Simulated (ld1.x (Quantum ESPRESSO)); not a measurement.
## Building the ultrasoft potential for Nb (PBE, scalar-relativistic).

ld1.x (Quantum ESPRESSO) 7.5 input, shortened:

```
&input
   title='Nb', zed=41., rel=1, dft='PBE', iswitch=3,
   config='[Kr] 4d4.5 4f-2 5s0.5 5p0'
 /
 &inputp
   pseudotype=3, tm=.true., lloc=-1, rcloc=3.05,
   nlcc=.false.,
   which_augfun='PSQ', rmatch_augfun=2.25
 /
7
5S  1  0   0.50   0.00  2.25  2.55  0.0
5S  1  0   0.00   2.35  2.25  2.55  0.0
5P  2  1   0.00   0.00  3.00  3.85  0.0
5P  2  1   0.00   2.45  3.00  3.85  0.0
4D  3  2   4.50   0.00  2.15  2.75  0.0
4D  3  2   0.00   0.20  2.15  2.75  0.0
4F  4  3  -2.00  -0.05  3.30  3.95  0.0
 &test
   configts(1)='4d4.5 5s0.5 5p0'
 /
```

Question: Is a potential produced?

Answer: No. ld1.x (Quantum ESPRESSO) 7.5 stopped with "run_pseudo: Errors in PS-KS equation": the pseudo-atom solver did not find the valence states with the expected number of nodes, which is the usual sign of a ghost state. Before that it printed "Warning: n=1, l=0 expected 0 nodes, found 1".

The calculation behind this lasted 0.77 s of wall time on one thread (processor not recorded).
